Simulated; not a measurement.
Neutral plutonium, configuration [Rn] 5f6.5 7s1.5 (fractional occupations, a model configuration). Method: Dirac Kohn-Sham, PBE, spin-unpolarised, spherical densities, finite nucleus; open shells are shared between the two j in proportion to 2j + 1; Fermi nuclear charge, rms radius 5.8948 fm; computed with a radial shooting solver on a logarithmic mesh with Libxc functionals.

Normalised radial functions P(r) = r R(r) (large component), r in bohr:

r,7s1/2,5f7/2
0.001197,0.0227,0.0000
0.001648,0.0271,0.0000
0.002288,0.0318,0.0000
0.00315,0.0358,0.0000
0.004339,0.0383,0.0000
0.006023,0.0375,0.0000
0.008294,0.0312,0.0001
0.01151,0.0170,0.0002
0.01586,-0.0053,0.0006
0.02184,-0.0326,0.0019
0.03031,-0.0545,0.0056
0.04174,-0.0519,0.0157
0.05795,-0.0104,0.0412
0.0798,0.0528,0.0950
0.1099,0.0794,0.1909
0.1526,0.0107,0.3229
0.2101,-0.0952,0.4182
0.2893,-0.0804,0.3620
0.4016,0.0855,0.0644
0.5531,0.1525,-0.3798
0.7678,-0.0407,-0.7534
1.057,-0.2417,-0.8527
1.456,-0.1518,-0.7219
2.021,0.1877,-0.4980
2.784,0.4758,-0.3047
3.834,0.5427,-0.1760
5.322,0.3981,-0.0977
7.329,0.1924,-0.0528
10.17,0.0555,-0.0264
14.01,0.0088,-0.0121

7s1/2: eigenvalue -3.539 eV, 6 radial nodes at r = 0.0148, 0.0612, 0.157, 0.344, 0.730, 1.71 bohr, <r> = 4.26 bohr, 90 % of the charge inside 6.32 bohr. 5f7/2: eigenvalue -0.065 eV, 1 radial node at r = 0.422 bohr, <r> = 1.63 bohr, 90 % of the charge inside 2.79 bohr.

Run time: the calculation behind this took 0.43 s (wall time) on one thread (processor not recorded).
